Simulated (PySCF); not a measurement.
A GIAO shielding run with PySCF (density fitting, non-relativistic, gas phase) on Ga(AsMe3)H3 (SMILES [H][Ga]([H])([H])<-[As](C)(C)C):

```
$ OMP_NUM_THREADS=1 python probes_run.py task.json out

{"job": {"kind": "nmr", "xc": "PBE", "basis": {"default": "pcSseg-1", "Ga": "pcSseg-2"}, "pop": false}, "charge": 0, "multiplicity": 1}
Ga     0.023507     0.010668    -2.583200
As    -0.009084    -0.003119    -0.037457
C      0.715531     1.579687     0.818553
C     -1.745401    -0.166585     0.813273
C      0.996562    -1.424473     0.817834
H      0.670809     1.494352     1.913806
H      0.139018     2.455849     0.490979
H      1.758970     1.711057     0.499882
H     -2.377949     0.675519     0.499638
H     -2.218569    -1.100773     0.480087
H     -1.649425    -0.169595     1.908620
H      0.600958    -2.393524     0.483488
H      2.047929    -1.351936     0.507164
H      0.927517    -1.353663     1.912890
H      1.593698     0.002895    -2.787766
H     -0.744369     1.372501    -2.829167
H     -0.758232    -1.339439    -2.848353
```

Hardware: 1 thread of an Intel Xeon, shared host.

Task: How large is the calculation?

Result: 94 electrons, 215 basis functions and 1161 auxiliary functions.

Task: How long does it take, and how much memory does it need?

Result: 2.5 min of wall time, with 12 SCF cycles; peak memory 1.1 GiB. Times on a shared host scatter by some tens of per cent.

Task: And these other runs on the same molecule and hardware: GIAO shielding at B3LYP/pcSseg-1 (pcSseg-2 on Ga); GIAO shielding at PBE0/pcSseg-1 (pcSseg-2 on Ga); spin–spin coupling at PBE/pcJ-1 (pcSseg-1 on As, pcSseg-1 on Ga)?

Result: B3LYP/pcSseg-1 (pcSseg-2 on Ga): 215 functions, 110 s; PBE0/pcSseg-1 (pcSseg-2 on Ga): 215 functions, 2.9 min; PBE/pcJ-1 (pcSseg-1 on As, pcSseg-1 on Ga): 283 functions, 3.1 min.
